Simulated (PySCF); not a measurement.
AtC: frontier orbitals

PBE0 at R = 2.137 Å; basis At cc-pVTZ-PP with ECP60, C cc-pVTZ; scalar-relativistic core potentials; PySCF 2.14. State: ²Π (doublet), unpaired electrons π ↑. Only the outer orbitals are listed, counted within each symmetry, core potentials removing the inner ones.

| spin | orbital | occ. | ε (eV) | on At (%) | main shells (%) |
| --- | --- | --- | --- | --- | --- |
| α | 5σ | 1 | -22.43 | 85 | 84 At s, 11 C s |
| α | 6σ | 1 | -16.17 | 27 | 73 C s, 13 At p, 13 At s |
| α | 3π | 1 | -9.07 | 60 | 59 At p, 40 C p |
| α | 7σ | 1 | -8.70 | 43 | 42 C p, 41 At p, 14 C s |
| α | 3π | 1 | -8.59 | 83 | 82 At p, 17 C p |
| α | 4π | 1 | -6.34 | 43 | 57 C p, 41 At p |
| α | 4π | 0 | -3.60 | 22 | 78 C p, 18 At p |
| α | 8σ | 0 | -0.83 | 62 | 57 At p, 45 C p |
| α | 9σ | 0 | 2.84 | 109 | 106 At s |
| β | 5σ | 1 | -22.26 | 89 | 88 At s |
| β | 6σ | 1 | -14.89 | 29 | 70 C s, 19 At p, 9 At s |
| β | 3π | 1 | -8.56 | 88 | 87 At p, 12 C p |
| β | 7σ | 1 | -8.29 | 40 | 40 C p, 39 At p, 19 C s |
| β | 3π | 1 | -8.18 | 92 | 92 At p |
| β | 4π | 0 | -3.08 | 18 | 82 C p, 13 At p |
| β | 4π | 0 | -1.81 | 14 | 86 C p |
| β | 8σ | 0 | -0.52 | 59 | 54 At p, 47 C p |

Problem. Which are the highest filled and the lowest empty level, where do they sit, and how wide is the gap?

Solution. Highest filled α 4π at -6.34 eV (in %: 57 C p, 41 At p); lowest empty α 4π at -3.60 eV (in %: 78 C p, 18 At p); the gap at PBE0 is 2.74 eV. Both belong to one degenerate shell, split only by its one-sided filling, so this is no excitation gap.

* bond order (Mayer): 1.65
* ⟨S²⟩: 0.759
* charge on At (Mulliken, basis-dependent): 0.22
* charge on At (Löwdin, basis-dependent): 0.35
* dipole moment (positive dipole means At(−)C(+)): -1.84 D
* polarisability along the bond: 68.3 bohr³
* polarisability across the bond: 35.0 bohr³

Shares are Mulliken populations and can fall outside 0 to 100 %.

These are scalar-relativistic numbers at best; spin–orbit coupling would shift them, the dissociation energy most. The state is the lowest determinant that a PBE0 search found; another state may lie lower at other levels.
